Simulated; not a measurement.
Reactions of C₂H₆O₂S, SMILES `CC(O)(O)S`.

Calculated with an electronic-structure code (gas phase, PBE0-D4/def2-TZVP geometries, no zero-point term in ΔE). CCSD(T)/CBS adds triple-zeta CCSD(T) − MP2 to the extrapolated MP2 energy (def2 sets, frozen cores). This one scheme is used for every species, atoms too. DFT in def2-TZVPP. No spin–orbit coupling; open shells (•) take unrestricted orbitals. Spin–orbit coupling would lower the free atoms: a little for C, O, S. def2 core potentials past Kr. For Te outer-core shells are correlated without core-valence functions, so the limit isn't a true one: a few kJ/mol of doubt a bond, and 10 to 20 or more in all where bonds break to atoms. Each species was taken in one conformer, which may not be the lowest.

```tsv
reaction	r2SCAN-D4 (kJ/mol)	PBE-D4 (kJ/mol)	CCSD(T)/CBS(def2) (kJ/mol)
`CC(O)(O)S` → 2 C• + 6 H• + 2 O• + S•	4106	4204	4102
`CC(O)(O)S` + H₂S → `OC(O)(S)S` + CH₄	20	15	26
`CC(O)(O)S` + NH₃ → `CC(N)(O)S` + H₂O	3	1	-4
`CC(O)(O)S` + H₂ → `CC(O)S` + H₂O	-43	-47	-57
`CC(O)(O)S` + H₂ → `CC(O)O` + H₂S	-60	-58	-64
`CC(O)(O)S` → `CSC(O)O`	22	17	23
`CC(O)(O)S` → `CS(C)(=O)=O`	15	24	39
`CC(O)(O)S` + H₂Te → `CC(O)(O)[TeH]` + H₂S	-1	-4	-1
`CC(O)(O)S` → `COC(O)S`	68	65	71
```

Largest T1 diagnostic: 0.015, for `CS(C)(=O)=O`.

Wall times of runs on species here (2 to 12 atoms): PBE-D4/def2-TZVPP single point (15 runs), 0.1 to 3.1 s each; PBE0-D4/def2-TZVP vibrational analysis (12 runs), 0.15 s to 3.1 min each. They ran on 2 to 4 threads of various AMD EPYC, Arm Neoverse and Intel Xeon processors (where recorded). Some hosts were shared, and the program was a development build.
